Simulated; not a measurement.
Relaxation of [H11Si5]+ (intended: bonds 11 H–Si, 4 Si–Si; every atom displaced at random, sigma 0.10 A). Method: PBE0/def2-TZVP, restricted as run.

Input:
```yaml
crystal:
  periodic: [false, false, false]
  atoms:
    - { symbol: Si, position_ang: [-1.0083, -0.1273, 2.0048] }
    - { symbol: Si, position_ang: [0.0307, 0.0348, 0.1057] }
    - { symbol: Si, position_ang: [-0.0534, 2.4033, -0.7776] }
    - { symbol: Si, position_ang: [-1.3236, -1.5185, -1.7472] }
    - { symbol: Si, position_ang: [2.1324, -0.9214, 0.5176] }
    - { symbol: H, position_ang: [-0.5908, 0.6761, 3.2857] }
    - { symbol: H, position_ang: [-2.3661, -0.7298, 2.423] }
    - { symbol: H, position_ang: [0.5491, 3.012, 0.3504] }
    - { symbol: H, position_ang: [0.7284, 2.6382, -1.8605] }
    - { symbol: H, position_ang: [-1.6023, 2.6965, -0.7667] }
    - { symbol: H, position_ang: [-0.3363, -1.585, -2.6342] }
    - { symbol: H, position_ang: [-1.5121, -2.6316, -0.9898] }
    - { symbol: H, position_ang: [-2.5698, -0.9058, -1.9026] }
    - { symbol: H, position_ang: [2.4605, -0.7327, 2.2189] }
    - { symbol: H, position_ang: [2.1823, -2.3544, -0.007] }
    - { symbol: H, position_ang: [3.2793, 0.0456, -0.2206] }
basis:
  gaussian: { orbitals: def2-TZVP }
hamiltonian:
  xc: pbe0
total_charge: 1
magnetization:
  spin_polarized: false
relax:
  f_tol: 0.004
  max_steps: 150
  escape_saddle: false
```

Output:

```
[...]
these checks for a lower state are left out or cut short: starts, cluster_reference, orbital_swaps, neighbouring_geometries, increment
integrals: 0.27 GiB planned
1824 factors; their error is unknown
mean field: 2.14 GiB planned
mean field -39544.04965184 eV, -1453.2170207857 hartree, gradient 1.9e-5 eV, S^2 0.000000; 0 other end points of the search recorded, 0 dependent functions left out
the calculation of the forces begins
reference -39544.04970269 eV, -1453.2170226542 hartree; 40, 40 occupied and 211, 211 virtual orbitals, 1824 factors
relax step  25: F+E_penalty+E_count = -39544.04965184 eV  Δ(F+E_penalty+E_count) = +3.352e-4 eV  max|allowed force component| = 5.386e-2 eV/Å  Δτ_max = 0.0403 Å  (27 SCF iters, rejected (line search))
these checks for a lower state are left out or cut short: starts, cluster_reference, orbital_swaps, neighbouring_geometries, increment
integrals: 0.27 GiB planned
1824 factors; their error is unknown
mean field: 2.14 GiB planned
mean field evaluation 192: about -39544.0505 eV, gradient 1.2e-4 eV
mean field -39544.05051193 eV, -1453.2170523933 hartree, gradient 1.9e-5 eV, S^2 0.000000; 0 other end points of the search recorded, 0 dependent functions left out
the calculation of the forces begins
reference -39544.05056283 eV, -1453.2170542637 hartree; 40, 40 occupied and 211, 211 virtual orbitals, 1824 factors
relax step  26: F+E_penalty+E_count = -39544.05051193 eV  Δ(F+E_penalty+E_count) = -5.248e-4 eV  max|allowed force component| = 1.950e-2 eV/Å  Δτ_max = 0.0198 Å  (28 SCF iters, accepted)
these checks for a lower state are left out or cut short: starts, cluster_reference, orbital_swaps, neighbouring_geometries, increment
integrals: 0.27 GiB planned
1824 factors; their error is unknown
mean field: 2.14 GiB planned
mean field -39544.05081992 eV, -1453.2170637118 hartree, gradient 1.8e-5 eV, S^2 0.000000; 0 other end points of the search recorded, 0 dependent functions left out
the calculation of the forces begins
reference -39544.05087081 eV, -1453.2170655818 hartree; 40, 40 occupied and 211, 211 virtual orbitals, 1824 factors
relax step  27: F+E_penalty+E_count = -39544.05081992 eV  Δ(F+E_penalty+E_count) = -3.080e-4 eV  max|allowed force component| = 2.697e-2 eV/Å  Δτ_max = 0.0376 Å  (27 SCF iters, accepted)
these checks for a lower state are left out or cut short: starts, cluster_reference, orbital_swaps, neighbouring_geometries, increment
integrals: 0.27 GiB planned
1824 factors; their error is unknown
mean field: 2.14 GiB planned
mean field -39544.05100230 eV, -1453.2170704140 hartree, gradient 1.9e-5 eV, S^2 0.000000; 0 other end points of the search recorded, 0 dependent functions left out
the calculation of the forces begins
reference -39544.05105319 eV, -1453.2170722842 hartree; 40, 40 occupied and 211, 211 virtual orbitals, 1824 factors
relax step  28: F+E_penalty+E_count = -39544.05100230 eV  Δ(F+E_penalty+E_count) = -1.824e-4 eV  max|allowed force component| = 2.954e-2 eV/Å  Δτ_max = 0.0181 Å  (28 SCF iters, accepted)
these checks for a lower state are left out or cut short: starts, cluster_reference, orbital_swaps, neighbouring_geometries, increment
integrals: 0.27 GiB planned
1824 factors; their error is unknown
mean field: 2.14 GiB planned
mean field -39544.05130398 eV, -1453.2170815007 hartree, gradient 1.9e-5 eV, S^2 0.000000; 0 other end points of the search recorded, 0 dependent functions left out
the calculation of the forces begins
reference -39544.05135492 eV, -1453.2170833725 hartree; 40, 40 occupied and 211, 211 virtual orbitals, 1824 factors
relax step  29: F+E_penalty+E_count = -39544.05130398 eV  Δ(F+E_penalty+E_count) = -3.017e-4 eV  max|allowed force component| = 3.224e-2 eV/Å  Δτ_max = 0.0424 Å  (27 SCF iters, accepted)
these checks for a lower state are left out or cut short: starts, cluster_reference, orbital_swaps, neighbouring_geometries, increment
integrals: 0.27 GiB planned
1824 factors; their error is unknown
mean field: 2.14 GiB planned
mean field -39544.05140580 eV, -1453.2170852424 hartree, gradient 1.8e-5 eV, S^2 0.000000; 0 other end points of the search recorded, 0 dependent functions left out
the calculation of the forces begins
reference -39544.05145675 eV, -1453.2170871147 hartree; 40, 40 occupied and 211, 211 virtual orbitals, 1824 factors
relax step  30: F+E_penalty+E_count = -39544.05140580 eV  Δ(F+E_penalty+E_count) = -1.018e-4 eV  max|allowed force component| = 2.296e-2 eV/Å  Δτ_max = 0.0163 Å  (28 SCF iters, accepted)
these checks for a lower state are left out or cut short: starts, cluster_reference, orbital_swaps, neighbouring_geometries, increment
integrals: 0.27 GiB planned
1824 factors; their error is unknown
mean field: 2.14 GiB planned
mean field evaluation 224: about -39543.8882 eV, gradient 1.3e-3 eV
mean field -39544.05147085 eV, -1453.2170876330 hartree, gradient 1.8e-5 eV, S^2 0.000000; 0 other end points of the search recorded, 0 dependent functions left out
the calculation of the forces begins
reference -39544.05152181 eV, -1453.2170895057 hartree; 40, 40 occupied and 211, 211 virtual orbitals, 1824 factors
relax step  31: F+E_penalty+E_count = -39544.05147085 eV  Δ(F+E_penalty+E_count) = -6.505e-5 eV  max|allowed force component| = 9.691e-3 eV/Å  Δτ_max = 0.0198 Å  (28 SCF iters, accepted)
these checks for a lower state are left out or cut short: starts, cluster_reference, orbital_swaps, neighbouring_geometries, increment
integrals: 0.27 GiB planned
1824 factors; their error is unknown
mean field: 2.14 GiB planned
mean field -39544.05148667 eV, -1453.2170882142 hartree, gradient 1.8e-5 eV, S^2 0.000000; 0 other end points of the search recorded, 0 dependent functions left out
the calculation of the forces begins
reference -39544.05153762 eV, -1453.2170900865 hartree; 40, 40 occupied and 211, 211 virtual orbitals, 1824 factors
relax step  32: F+E_penalty+E_count = -39544.05148667 eV  Δ(F+E_penalty+E_count) = -1.581e-5 eV  max|allowed force component| = 6.375e-3 eV/Å  Δτ_max = 0.0073 Å  (23 SCF iters, accepted)
these checks for a lower state are left out or cut short: starts, cluster_reference, orbital_swaps, neighbouring_geometries, increment
integrals: 0.27 GiB planned
1824 factors; their error is unknown
mean field: 2.14 GiB planned
mean field -39544.05150195 eV, -1453.2170887760 hartree, gradient 7.5e-5 eV, S^2 0.000000; 0 other end points of the search recorded, 0 dependent functions left out
the calculation of the forces begins
reference -39544.05155290 eV, -1453.2170906482 hartree; 40, 40 occupied and 211, 211 virtual orbitals, 1824 factors
relax step  33: F+E_penalty+E_count = -39544.05150195 eV  Δ(F+E_penalty+E_count) = -1.529e-5 eV  max|allowed force component| = 3.024e-3 eV/Å  Δτ_max = 0.0020 Å  (20 SCF iters, accepted)
integrals: 0.27 GiB planned
1824 factors; their error is unknown
mean field: 2.14 GiB planned
mean field evaluation 256: about -39544.0515 eV, gradient 2.8e-5 eV
mean field -39544.05150195 eV, -1453.2170887760 hartree, gradient 7.5e-5 eV, S^2 0.000000; 1 other end points of the search recorded, 0 dependent functions left out
the calculation of the forces begins
reference -39544.05155290 eV, -1453.2170906482 hartree; 40, 40 occupied and 211, 211 virtual orbitals, 1824 factors
Total energy: -39544.05155290 eV, -1453.2170906482 hartree
Atom 0 at    -1.156912     0.413392     1.783833 Å, force     0.000290     0.000685    -0.002510 eV/Å
Atom 1 at     0.079259    -0.423558    -0.014246 Å, force    -0.002366    -0.003024     0.002499 eV/Å
Atom 2 at    -0.579259     2.137742     0.359429 Å, force     0.000783    -0.001449    -0.000136 eV/Å
Atom 3 at    -1.154268    -1.382041    -1.786028 Å, force     0.001857     0.001320     0.000250 eV/Å
Atom 4 at     2.381525    -0.783546     0.371481 Å, force    -0.001696     0.001227    -0.001834 eV/Å
Atom 5 at    -0.456288     0.438219     3.082388 Å, force     0.000090     0.000322     0.000682 eV/Å
Atom 6 at    -2.594521     0.080055     1.780672 Å, force     0.000052    -0.000246     0.000065 eV/Å
Atom 7 at     0.580438     3.005275     0.653150 Å, force    -0.000574    -0.000646    -0.000643 eV/Å
Atom 8 at     0.228634     1.116573    -0.686288 Å, force    -0.000409     0.001891     0.000715 eV/Å
Atom 9 at    -1.542124     2.648436    -0.638487 Å, force     0.000796    -0.000500     0.000097 eV/Å
Atom 10 at    -0.339889    -1.268584    -3.016437 Å, force    -0.000599    -0.000049    -0.000631 eV/Å
Atom 11 at    -1.368553    -2.787069    -1.368899 Å, force     0.000159     0.000165     0.000074 eV/Å
Atom 12 at    -2.425277    -0.625911    -1.875618 Å, force    -0.000841     0.000353     0.000264 eV/Å
Atom 13 at     2.817331     0.254746     1.334300 Å, force     0.001037     0.001637     0.001573 eV/Å
Atom 14 at     2.450464    -2.145369     0.949784 Å, force    -0.000098    -0.001488     0.000729 eV/Å
Atom 15 at     3.079442    -0.678359    -0.929135 Å, force     0.001520    -0.000198    -0.001194 eV/Å
Dipole moment:    -0.107684     0.291310     0.095504 e Å
```

Vibrations at the relaxed geometry, end of the output:

```
Atom 9 at    -1.542124     2.648436    -0.638487 Å, force     0.000789    -0.000503     0.000079 eV/Å
Atom 10 at    -0.339890    -1.268585    -3.016437 Å, force    -0.000631    -0.000062    -0.000688 eV/Å
Atom 11 at    -1.368553    -2.787069    -1.368899 Å, force     0.000154     0.000200     0.000139 eV/Å
Atom 12 at    -2.425277    -0.625911    -1.875618 Å, force    -0.000808     0.000320     0.000287 eV/Å
Atom 13 at     2.817331     0.254746     1.334300 Å, force     0.001059     0.001652     0.001541 eV/Å
Atom 14 at     2.450464    -2.145369     0.949784 Å, force    -0.000106    -0.001485     0.000706 eV/Å
Atom 15 at     3.079442    -0.678359    -0.929136 Å, force     0.001548    -0.000177    -0.001178 eV/Å
Dipole moment:    -0.107684     0.291307     0.095504 e Å
Vibrations: 57.20 72.58 77.96 84.52 89.00 99.91 256.79 322.69 341.63 367.99 414.77 431.67 457.04 478.84 489.07 527.30 550.39 562.81 575.22 610.13 621.37 786.48 825.96 850.90 881.50 897.94 917.35 920.82 923.15 926.19 1431.39 1461.87 2242.62 2243.21 2259.62 2267.24 2267.93 2270.47 2274.50 2275.61 2294.21 2303.21 cm⁻¹, zero-point energy 2.542360 eV
```

Outcome: it rearranges (lost Si2–Si3; formed Si1–Si3, Si2–H9); minimum. Another start of this set ends 0.43 kcal/mol lower at this level (bonds 12 H–Si, 5 Si–Si; Cs). Bonds are judged by distance (1.2 times the sum of covalent radii, 1.32 for bridging hydrogen, 1.5 where pieces are held stiffly; atoms across a flat four-ring of two O, N, S or halogen bridges, and doubly bridged s-block atoms, are not joined). Atom labels in these lines count from 1, the log counts from 0.
